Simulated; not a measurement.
The numbers below are computed, except where a source is named.
Species: the einsteinium ion Es85+. Configuration: [Ne] 3s2 3p2. Level of theory: Dirac Kohn-Sham, exchange-only PBE, spin-unpolarised, spherical densities, finite nucleus; open shells fill j = l - 1/2 first; Fermi nuclear charge, rms radius 5.85 fm (estimated from 0.836 A^(1/3) + 0.57 fm) (a radial shooting solver on a logarithmic mesh with Libxc functionals).

Unscreened Slater integrals over Kohn-Sham orbitals (cm^-1). Large and small components are both included. Empty in this configuration: 3p3/2.

| integral | value |
|---|---|
| F0(3p1/2,3p1/2) | 1737200 |
| F0(3p1/2,3s1/2) | 1660800 |
| G1(3p1/2,3s1/2) | 992280 |
| F0(3p1/2,2p3/2) | 2236800 |
| G2(3p1/2,2p3/2) | 256500 |
| F0(3p1/2,2p1/2) | 2374700 |
| G0(3p1/2,2p1/2) | 308100 |
| F0(3p1/2,3p3/2) | 1608100 |
| G2(3p1/2,3p3/2) | 717770 |
| F0(3s1/2,3s1/2) | 1601900 |
| F0(3s1/2,2p3/2) | 2074300 |
| G1(3s1/2,2p3/2) | 220470 |
| F0(3s1/2,2p1/2) | 2177900 |
| G1(3s1/2,2p1/2) | 224130 |
| F0(3s1/2,3p3/2) | 1552200 |
| G1(3s1/2,3p3/2) | 985050 |
| F0(2p3/2,2p3/2) | 3941200 |
| F2(2p3/2,2p3/2) | 1869400 |
| F0(2p3/2,2p1/2) | 4381600 |
| G2(2p3/2,2p1/2) | 1739000 |
| F0(2p3/2,3p3/2) | 2001500 |
| F2(2p3/2,3p3/2) | 541410 |
| G0(2p3/2,3p3/2) | 221840 |
| G2(2p3/2,3p3/2) | 242420 |
| F0(2p1/2,2p1/2) | 5081100 |
| F0(2p1/2,3p3/2) | 2100000 |
| G2(2p1/2,3p3/2) | 234490 |
| F0(3p3/2,3p3/2) | 1511700 |
| F2(3p3/2,3p3/2) | 741590 |

Time and hardware: the calculation behind this took 0.05 s of wall time on one thread (processor not recorded).
